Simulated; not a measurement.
Neutral copernicium, 112 electrons, occupied as [Rn] 5f14 6d10 7s2 (a chosen configuration; the ground configuration is not known). Method: scalar-relativistic Kohn-Sham, r2SCAN, spin-polarised, spherical densities, finite nucleus; meta-GGA in the generalised Kohn-Sham scheme; Fermi nuclear charge, rms radius 6.07 fm (estimated from 0.836 A^(1/3) + 0.57 fm); computed with a radial shooting solver on a logarithmic mesh with Libxc functionals.

Radial electron density D(r) = 4 pi r^2 rho(r):

```
   r/bohr * D(r) (the largest magnitude, 234, reaches the edge; | marks zero)
 0.001328 |                    *
 0.001814 |                          *
 0.002478 |                                *
 0.003359 |                                     *
 0.004588 |                                        *
 0.006268 |                                        *
 0.008564 |                                     *
   0.0117 |                                  *
  0.01586 |                                    *
  0.02166 |                                              *
  0.02959 |                                                      *
  0.04043 |                                                 *
  0.05523 |                                          *
  0.07546 |                                                  *
   0.1023 |                                                    *
   0.1397 |                                      *
   0.1909 |                                        *
   0.2607 |                                   *
   0.3562 |                  *
   0.4866 |                 *
   0.6595 |            *
    0.901 |      *
    1.231 |   *
    1.682 | *
    2.297 |*
    3.139 *
    4.254 *
    5.811 *
    7.939 *
```

D(r) has 5 maxima, at r = 0.00521, 0.0310, 0.0907, 0.213, 0.491 bohr, and minima at 0.0122, 0.0552, 0.154, 0.405 bohr, inside which lie 1.77, 10.50, 30.16, 62.77 electrons.

Run time: the run behind this took 0.36 s on one thread (processor not recorded).
